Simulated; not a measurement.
`CCCO[SiH3]` + `OC(O)F` → `CCOC(O)F` + `CO[SiH3]`  (substitution at a C–C bond)

Gas-phase electronic energies from the program, PBE0-D4/def2-TZVP geometries. CBS: MP2 limit from def2 TZ/QZ plus the TZ coupled-cluster correction, frozen cores. Functionals use def2-TZVPP. B3LYP here is the variant with VWN-RPA as its local correlation; programs differ in this. One conformer a species, not always the lowest.

```tsv
level	ΔE (kcal/mol)	difference from CCSD(T)/CBS
PBE-D4	10.8	-1.1
r2SCAN-D4	10.9	-1.0
PBE0-D4	11.5	-0.4
ωB97X-V	10.3	-1.6
ωB97M-V	10.9	-1.0
B2PLYP	10.8	-1.1
PBE0	11.5	-0.4
B3LYP	10.0	-1.9
HF/def2-TZVPP	10.2	-1.7
MP2/def2-TZVPP	12.5	0.6
SCS-MP2/def2-TZVPP	11.6	-0.3
CCSD/def2-TZVPP	11.6	-0.3
CCSD(T)/def2-TZVPP	11.4	-0.5
HF/def2-QZVPP	10.2	-1.7
MP2/def2-QZVPP	12.8	0.9
MP2/CBS(def2)	13.0	1.1
CCSD(T)/CBS	11.9	0
```

Largest T1 diagnostic among the species: 0.011.

In def2-TZVPP, CCSD(T) changes the Hartree–Fock value by +1.2 kcal/mol (the triples alone add −0.1 kcal/mol) and MP2 changes it by +2.3 kcal/mol.

CCSD(T)/CBS has its own doubt, a few kJ/mol and more with outer-core shells, so smaller differences from it don't rank the levels.

Wall times of runs on species here: PBE0-D4/def2-TZVP vibrational analysis (2 runs), 60 to 80 s each. They ran on 2 threads of Arm Neoverse V1 (where recorded). Some shared hosts; development build.
